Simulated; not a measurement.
## Nudged elastic band run: BrCl2GaH2

Input:

```yaml
crystal:
  periodic: [false, false, false]
  atoms:
    - { symbol: Ga, position_ang: [0.002249, 0.258571, -0.021066] }
    - { symbol: H, position_ang: [-0.002396, 0.802575, 1.434969] }
    - { symbol: Cl, position_ang: [1.823161, 0.138722, -1.181189] }
    - { symbol: Cl, position_ang: [-1.826942, 0.051284, -1.155543] }
    - { symbol: Br, position_ang: [0.074381, -2.615311, 1.05269] }
    - { symbol: H, position_ang: [0.085748, -2.179542, 2.416138] }
basis:
  gaussian: { orbitals: def2-SVP }
hamiltonian:
  xc: b3lyp
neb:
  order_check: false
  images: 9
  f_tol: 0.05
  max_iterations: 46
  spring: 0.5
  final_atoms:
    - { symbol: Ga, position_ang: [0.02373491, -0.83176637, -0.50899165] }
    - { symbol: H, position_ang: [0.02102071, 0.32946357, 2.2494971] }
    - { symbol: Cl, position_ang: [1.83993962, 0.23731927, -0.8917266] }
    - { symbol: Cl, position_ang: [-1.84578373, 0.15154026, -0.86404144] }
    - { symbol: Br, position_ang: [0.07950635, -3.01634707, 0.14657023] }
    - { symbol: H, position_ang: [0.03778314, -0.41391067, 2.41469135] }
  initial_path:
    images:
      - { positions_ang: [[0.002249, 0.258571, -0.021066], [-0.002396, 0.802575, 1.434969], [1.823161, 0.138722, -1.181189], [-1.826942, 0.051284, -1.155543], [0.074381, -2.615311, 1.05269], [0.085748, -2.179542, 2.416138]] }
      - { positions_ang: [[0.00116823, 0.20806846, -0.01509848], [-0.00144923, 0.63765043, 1.5336868], [1.84521334, 0.11675962, -1.16826303], [-1.85078169, 0.04422659, -1.14556409], [0.08379956, -2.60915444, 1.00780873], [0.07825079, -1.94125165, 2.33342907]] }
      - { positions_ang: [[8.747e-05, 0.15756591, -0.00913096], [-0.00050246, 0.47272585, 1.63240461], [1.86726568, 0.09479725, -1.15533706], [-1.87462139, 0.03716917, -1.13558518], [0.09321812, -2.60299789, 0.96292745], [0.07075358, -1.7029613, 2.25072014]] }
      - { positions_ang: [[-0.0009933, 0.10706337, -0.00316344], [0.0004443, 0.30780128, 1.73112241], [1.88931802, 0.07283487, -1.14241109], [-1.89846108, 0.03011176, -1.12560627], [0.10263669, -2.59684133, 0.91804618], [0.06325637, -1.46467095, 2.16801121]] }
      - { positions_ang: [[-0.00207406, 0.05656082, 0.00280408], [0.00139107, 0.14287671, 1.82984021], [1.91137036, 0.05087249, -1.12948512], [-1.92230077, 0.02305435, -1.11562736], [0.11205525, -2.59068478, 0.87316491], [0.05575915, -1.2263806, 2.08530228]] }
      - { positions_ang: [[-0.00315483, 0.00605828, 0.0087716], [0.00233784, -0.02204786, 1.92855802], [1.9334227, 0.02891012, -1.11655915], [-1.94614047, 0.01599694, -1.10564846], [0.12147381, -2.58452822, 0.82828364], [0.04826194, -0.98809025, 2.00259335]] }
      - { positions_ang: [[0.00222312, -0.16150665, -0.09478105], [0.00607441, 0.04825442, 1.99274583], [1.91472608, 0.07059195, -1.07159264], [-1.92606912, 0.0431056, -1.05732705], [0.11308032, -2.67089199, 0.69194096], [0.04616618, -0.87325433, 2.08501295]] }
      - { positions_ang: [[0.00760107, -0.32907158, -0.1983337], [0.00981099, 0.11855671, 2.05693365], [1.89602947, 0.11227378, -1.02662613], [-1.90599777, 0.07021427, -1.00900565], [0.10468683, -2.75725576, 0.55559828], [0.04407042, -0.75841842, 2.16743255]] }
      - { positions_ang: [[0.01297902, -0.49663651, -0.30188635], [0.01354756, 0.188859, 2.12112147], [1.87733285, 0.15395561, -0.98165962], [-1.88592643, 0.09732293, -0.96068424], [0.09629333, -2.84361953, 0.4192556], [0.04197466, -0.6435825, 2.24985215]] }
      - { positions_ang: [[0.01835696, -0.66420144, -0.405439], [0.01728413, 0.25916129, 2.18530928], [1.85863624, 0.19563744, -0.93669311], [-1.86585508, 0.1244316, -0.91236284], [0.08789984, -2.9299833, 0.28291291], [0.0398789, -0.52874659, 2.33227175]] }
      - { positions_ang: [[0.02373491, -0.83176637, -0.50899165], [0.02102071, 0.32946357, 2.2494971], [1.83993962, 0.23731927, -0.8917266], [-1.84578373, 0.15154026, -0.86404144], [0.07950635, -3.01634707, 0.14657023], [0.03778314, -0.41391067, 2.41469135]] }
```

Run as:

```bash
$ dft run input.yaml --threads 2 --pin off --max-ram 3072MiB --backend cpu --events-out ev --progress --plain --runs-dir out
```

Output, in part (warnings, iteration lines, the closing report on the highest movable image, with atoms numbered from 0):

```
NEB end point (image 0): max|allowed force component| = 1.845e-2 eV/Å (the criterion of neb.relax_end_points is 1.000e-2)
NEB end point (image 10): max|allowed force component| = 1.319e-2 eV/Å (the criterion of neb.relax_end_points is 1.000e-2)
NEB iter   1: max|band force component| = 2.831e0 eV/Å  barrier→ = 1.4334 eV  barrier← = 2.1761 eV  Δτ_max = 0.2000 Å  (282 SCF iters)
NEB iter   2: max|band force component| = 1.140e0 eV/Å  barrier→ = 0.7473 eV  barrier← = 1.4900 eV  Δτ_max = 0.1764 Å  (265 SCF iters)
NEB iter   3: max|band force component| = 1.128e0 eV/Å  barrier→ = 0.6736 eV  barrier← = 1.4163 eV  Δτ_max = 0.1027 Å  (255 SCF iters)
NEB iter   4: max|band force component| = 4.400e-1 eV/Å  barrier→ = 0.6315 eV  barrier← = 1.3741 eV  CI = image 5  Δτ_max = 0.0462 Å  (265 SCF iters)
NEB iter   5: max|band force component| = 1.636e-1 eV/Å  barrier→ = 0.6526 eV  barrier← = 1.3953 eV  CI = image 5  Δτ_max = 0.0211 Å  (258 SCF iters)
NEB iter   6: max|band force component| = 9.688e-2 eV/Å  barrier→ = 0.6523 eV  barrier← = 1.3950 eV  CI = image 5  Δτ_max = 0.0054 Å  (243 SCF iters)
NEB iter   7: max|band force component| = 1.204e-2 eV/Å  barrier→ = 0.6522 eV  barrier← = 1.3949 eV  CI = image 5  Δτ_max = 0.0000 Å  (471 SCF iters)
Total energy: -147484.48682858 eV, -5419.9549223745 hartree
Atom 0 at     0.014935    -0.229185    -0.008454 Å, force     0.000223    -0.000898    -0.005366 eV/Å
Atom 1 at     0.021818     0.055584     1.655586 Å, force    -0.000481     0.000726     0.003742 eV/Å
Atom 2 at     1.883491     0.200315    -0.974690 Å, force    -0.002363    -0.000868     0.001628 eV/Å
Atom 3 at    -1.884976     0.119361    -0.945688 Å, force     0.002398    -0.000693     0.001707 eV/Å
Atom 4 at     0.074480    -2.615383     1.077276 Å, force    -0.000158    -0.000527    -0.001471 eV/Å
Atom 5 at     0.046453    -1.074393     1.741970 Å, force     0.000380     0.002259    -0.000240 eV/Å
Dipole moment:     0.002454     0.004524     0.335939 e Å
```

The forces met the threshold. Another band between the same ends (9 images) ends at a top of the same energy, where a vibrational analysis finds 1 clearly imaginary mode. The orbitals stay closed-shell, which can raise the energy where a bond breaks towards radicals; this wasn't checked here.

Final band (atoms are numbered from 1 in the order of the input):

```tsv
image	path coordinate (Å)	energy (kJ/mol)	Ga1–H2 (Å)	Br5–H6 (Å)	Ga1–Br5 (Å)
0	0.00	0.0	1.55	1.43	3.07
1	0.34	2.0	1.56	1.43	3.05
2	0.69	7.9	1.56	1.43	3.07
3	1.03	18.1	1.56	1.44	3.02
4	1.36	39.1	1.59	1.49	2.82
5	1.70	62.9	1.69	1.68	2.62
6	2.07	16.2	1.88	2.01	2.46
7	2.44	-40.8	2.14	2.36	2.34
8	2.81	-64.4	2.41	2.74	2.30
9	3.18	-70.8	2.68	3.13	2.29
10	3.54	-71.7	2.99	3.45	2.28
```

Time of the run: 4.9 min on 2 threads of Arm Neoverse V1, with other jobs on the host, peak memory 0.31 GiB.
